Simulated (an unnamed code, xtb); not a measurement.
# Ranking isomers of C6H10B2

6 gas-phase structures of C6H10B2, from a drawn sample of its isomers (lower ones may exist). Each was relaxed with GFN2-xTB:

A. `B[C@@H]1[C@H]2C=C[C@H](B)[C@@H]12`, a singlet
B. `CCC1=CBC=CB1`, a singlet
C. `CCB1C=CBC=C1`, a singlet
D. `CB1C=CB(C)C=C1`, a singlet
E. a singlet given by its coordinates
F. `BC#C/C=C(/C)CB`, a singlet

E (Å):

```xyz
18

C     2.0464   -0.2539   -0.1232
C     3.1611    0.1699   -0.8855
C     4.1368    0.5162   -1.4958
C     0.8075   -0.3687   -0.7409
C    -0.3433   -0.4916    0.1587
C     0.5837   -0.0560   -2.1867
B     0.5379    0.7403    0.7129
B     2.2461   -0.5389    1.4049
H     0.9587    0.5307    1.8196
H     0.4380    1.8508    0.3580
H     1.7703   -1.5027    1.8755
H     3.1684   -0.0383    1.9282
H     4.9900    0.8135   -2.0290
H    -1.2992   -0.3579   -0.3343
H    -0.3607   -1.3529    0.8143
H     1.4722    0.3740   -2.6457
H     0.3339   -0.9790   -2.7126
H    -0.2520    0.6314   -2.3079
```

Close contacts (Å): C1–C2 1.42, C1–C4 1.39, C1–B7 1.99, C1–B8 1.57, C2–C3 1.20, C4–C5 1.47, C4–C6 1.50, C4–B7 1.85, C5–B7 1.61, C3–H13 1.05, C5–H14 1.08, C5–H15 1.08, C6–H16 1.09, C6–H17 1.09, C6–H18 1.09, B7–H9 1.20, B7–H10 1.17, B8–H11 1.17.

Estimate their order in r2SCAN-D4/def2-SVP energy at these geometries, lowest first.

Calculated order at r2SCAN-D4/def2-SVP: D (0.000), C (0.743), B (1.036), A (2.210), E (2.711), F (2.745) eV. Less than 1 kcal/mol parts E and F, so the order within that pair means little.

Energies above the lowest of each column, in eV; the last columns are at PBE0-D3(BJ)/def2-SVP geometries and were run for some of them only (a dash: not run or not comparable):

```json
{"structure": "D", "GFN2-xTB": "0.742", "HF/STO-3G": "0.000", "r2SCAN-D4/def2-SVP": "0.000", "PBE0-D3(BJ)/def2-SVP": "0.000", "CCSD(T)/def2-SVP + ΔMP2/def2-TZVPP": "0.000"}
{"structure": "C", "GFN2-xTB": "0.818", "HF/STO-3G": "0.610", "r2SCAN-D4/def2-SVP": "0.743", "PBE0-D3(BJ)/def2-SVP": "0.700", "CCSD(T)/def2-SVP + ΔMP2/def2-TZVPP": "0.644"}
{"structure": "B", "GFN2-xTB": "0.451", "HF/STO-3G": "0.854", "r2SCAN-D4/def2-SVP": "1.036", "PBE0-D3(BJ)/def2-SVP": "0.976", "CCSD(T)/def2-SVP + ΔMP2/def2-TZVPP": "0.923"}
{"structure": "A", "GFN2-xTB": "0.000", "HF/STO-3G": "2.113", "r2SCAN-D4/def2-SVP": "2.210", "PBE0-D3(BJ)/def2-SVP": "–", "CCSD(T)/def2-SVP + ΔMP2/def2-TZVPP": "–"}
{"structure": "E", "GFN2-xTB": "1.229", "HF/STO-3G": "3.887", "r2SCAN-D4/def2-SVP": "2.711", "PBE0-D3(BJ)/def2-SVP": "–", "CCSD(T)/def2-SVP + ΔMP2/def2-TZVPP": "–"}
{"structure": "F", "GFN2-xTB": "0.891", "HF/STO-3G": "3.072", "r2SCAN-D4/def2-SVP": "2.745", "PBE0-D3(BJ)/def2-SVP": "–", "CCSD(T)/def2-SVP + ΔMP2/def2-TZVPP": "–"}
```

CCSD(T)/def2-SVP + ΔMP2/def2-TZVPP puts D lowest of those it was run on; GFN2-xTB picks A. Flexible structures stand in one conformer each, not always the lowest. Frequencies (GFN2-xTB) were run for B, C, D alone. ΔMP2 is the change of the MP2 energy from the smaller to the larger basis.

Over these structures GFN2-xTB departs from r2SCAN-D4/def2-SVP by 0.963 eV on average once a common shift is removed. The r2SCAN-D4/def2-SVP energy: about 2.5 s on a shared host (unnamed code, xtb 6.7.1).

Hardware for the timed runs behind this: 4 threads of Arm Neoverse V2. The machines were shared with other jobs. The unnamed code was a development build.
